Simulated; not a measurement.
Pd X, 37 electrons, occupied as [Ar] 3d10 4s2 4p5 4d2 (not the ground configuration). Method: Dirac Kohn-Sham, PBE, spin-unpolarised, spherical densities, point nucleus; open shells fill j = l - 1/2 first; computed with a radial shooting solver on a logarithmic mesh with Libxc functionals.

Normalised radial functions P(r) = r R(r) (large component), r in bohr:

```
   r/bohr * 4p3/2 (the largest magnitude, 1.19, reaches the edge; | marks zero)
 0.001816                             *
 0.002666                             *
 0.003914                             *
 0.005747                             *
 0.008437                             |*
  0.01239                             |*
  0.01819                             |  *
   0.0267                             |   *
   0.0392                             |      *
  0.05755                             |        *
  0.08517                             |        *
    0.125                             |   *
   0.1836                      *      |
   0.2695              *              |
   0.3957                      *      |
   0.5809                             |             *
   0.8529                             |                          *
    1.252                             |                  *
    1.838                             |    *
    2.699                             *
```

4p3/2: eigenvalue -205.92 eV, 2 radial nodes at r = 0.144, 0.458 bohr, <r> = 0.953 bohr, 90 % of the charge inside 1.38 bohr.

Run time: the run behind this took 0.11 s (wall time) on one thread of Intel Xeon Platinum 8375C. The host was shared, so the time is rough.
